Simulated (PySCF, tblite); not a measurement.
Isomers of C6H7N3. Level: GFN2-xTB in tblite, geometry and Hessian alike; calculated harmonic values, unscaled, isolated species. Against measured fundamentals such values can be off by several per cent, at times by over 20. One conformer each.

Electronic energies: PBE0/pcSseg-1 single points on the GFN2-xTB geometries (PySCF, gas phase).

```csv
SMILES,"electronic energy, lowest = 0 (kcal/mol)"
c1nncc(C2CC2)n1,0.0
C#CCn1ncc(C)n1,21.0
C=Cc1cnnnc1C,14.0
C=Cc1cc(C)nnn1,11.1
C#CCn1nncc1C,26.1
C#Cc1cnn(CC)n1,16.4
```

How do GFN2-xTB zero-point energies change the relative energies?

| SMILES | ZPE (kcal/mol) | of it from modes above 1550 cm⁻¹ | electronic (kcal/mol) | with ZPE, lowest = 0 (kcal/mol) | lowest mode (cm⁻¹) | rings |
| --- | --- | --- | --- | --- | --- | --- |
| c1nncc(C2CC2)n1 | 77.2 | 30.9 | 0.0 | 0.0 | 56 | 2 |
| C=Cc1cc(C)nnn1 | 75.3 | 33.1 | 11.1 | 9.2 | 43 | 1 |
| C=Cc1cnnnc1C | 75.6 | 33.1 | 14.0 | 12.5 | 78 | 1 |
| C#Cc1cnn(CC)n1 | 76.4 | 34.3 | 16.4 | 15.7 | 23 | 1 |
| C#CCn1ncc(C)n1 | 76.0 | 34.1 | 21.0 | 19.8 | 27 | 1 |
| C#CCn1nncc1C | 76.0 | 36.3 | 26.1 | 24.9 | 54 | 1 |

The zero-point energies span 1.9 kcal/mol, from `C=Cc1cc(C)nnn1` to `c1nncc(C2CC2)n1`. The order is unchanged.

And how do the electronic energies of GFN2-xTB itself compare?

`c1nncc(C2CC2)n1` 0.0; `C=Cc1cc(C)nnn1` 14.3; `C=Cc1cnnnc1C` 15.5; `C#Cc1cnn(CC)n1` 11.5; `C#CCn1ncc(C)n1` 12.7; `C#CCn1nncc1C` 16.1 kcal/mol, lowest = 0. Against the energies above, taken from the same isomer `c1nncc(C2CC2)n1`, the largest difference is 10.0 kcal/mol.

What do entropy and thermal enthalpy add at 298.15 K and 1 bar (rigid rotor, harmonic oscillator, one conformer each)?

```csv
SMILES,point group,symmetry number,S (cal/(mol K)),H − H(0) (kcal/mol),ZPE + H − H(0) − TS (kcal/mol)
c1nncc(C2CC2)n1,Cs,1,87.2,5.36,56.5
C=Cc1cc(C)nnn1,Cs,1,93.1,6.09,53.7
C=Cc1cnnnc1C,C1,1,90.6,5.94,54.5
C#CCn1ncc(C)n1,C1,1,95.9,6.25,53.6
C#CCn1nncc1C,C1,1,92.2,6.11,54.6
```

Not tabulated: `C#Cc1cnn(CC)n1` (lowest mode only 23 cm⁻¹).

Wall-clock times with 16 atoms in the input, where recorded: PBE0/pcSseg-1 NMR shielding in PySCF (6 runs), 27 to 74 s each. They ran on one thread of various Arm Neoverse and Intel Xeon processors (where recorded). Some hosts were shared with other jobs.
